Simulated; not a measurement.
An input meant for B(SeMe2)H3 (C₂H₉BSe) (charge 0, singlet).

```yaml
crystal:
  periodic: [false, false, false]
  atoms:
    - {symbol: B, position_ang: [0.558197, 0.807398, -1.546095]}
    - {symbol: h, position_ang: [0.449153, 0.661807, 0.516568]}
    - {symbol: C, position_ang: [0.948864, -1.186011, 0.789054]}
    - {symbol: C, position_ang: [-1.455311, 0.454796, 0.778558]}
    - {symbol: H, position_ang: [0.392786, -1.811431, 0.078282]}
    - {symbol: H, position_ang: [0.749989, -1.482715, 1.827115]}
    - {symbol: H, position_ang: [2.023663, -1.257891, 0.577623]}
    - {symbol: H, position_ang: [-1.830472, -0.295355, 0.069968]}
    - {symbol: H, position_ang: [-1.665457, 0.167655, 1.817088]}
    - {symbol: H, position_ang: [-1.912957, 1.428025, 0.558452]}
    - {symbol: H, position_ang: [1.760949, 0.748643, -1.751680]}
    - {symbol: H, position_ang: [0.072320, 1.907642, -1.759709]}
    - {symbol: H, position_ang: [-0.091716, -0.142575, -1.955236]}
basis:
  gaussian: {orbitals: cc-pVDZ, final_grid: {core_spheres: 20, valence_spheres: 16, degree: 47}}
hamiltonian: {xc: {name: B2GP-PLYP}}
output: {forces: true}
```

```sh
$ dft run in.yaml --threads 4 --pin off --events-out ev --progress --plain --max-ram 3916MiB
```

Output, abridged:

```
Error: YAML parse error: error: line 5 column 16: `h` is not an element symbol (H … Og, case-exact)
 --> <input>:5:16
3 |   atoms:
4 |     - {symbol: B, position_ang: [0.558197, 0.807398, -1.546095]}
5 |     - {symbol: h, position_ang: [0.449153, 0.661807, 0.516568]}
6 |     - {symbol: C, position_ang: [0.948864, -1.186011, 0.789054]}
7 |     - {symbol: C, position_ang: [-1.455311, 0.454796, 0.778558]}
```

Question: What is wrong with this run?

Answer: An element symbol is wrong. The program refused the input.

Cost: the calculation behind this (13 atoms in its input) lasted 0.05 s of wall time on 4 threads of Arm Neoverse V2. The host was shared with other jobs. The program was a development build.
